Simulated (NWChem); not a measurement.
Molecule: BNH$_{5}$Cl; SMILES of its parts BCl.N

```xyz
8

B     -0.8055    -0.4410     0.0000
H     -1.4355    -0.6234     1.0350
H     -1.4355    -0.6234    -1.0350
Cl     0.1345     1.1691     0.0000
N      0.3782    -1.5693     0.0000
H      0.9821    -1.4544    -0.8287
H     -0.0003    -2.5286     0.0000
H      0.9821    -1.4544     0.8287
```
Atoms are numbered in this order, from 1.

All runs: NWChem. Pople sets run with spherical d functions. All runs use the structure optimised with PBE-D3(BJ)/def2-SVP. Level r2SCAN/6-31G*: energy and gradient on several grids; changes count from the extra-fine grid, which is no exact limit either.

```
grid     size of the energy change (μHa)  largest change of a gradient component (μHa/bohr)  time, medium = 1 (rough)
-------  -------------------------------  -------------------------------------------------  ------------------------
xcoarse                             1000                                               2000                   about 1
coarse                                80                                                100                   about 1
medium                                90                                                 60                   about 1
fine                                  20                                               < 30                   about 1
xfine                               < 10                                               < 30                         2
```
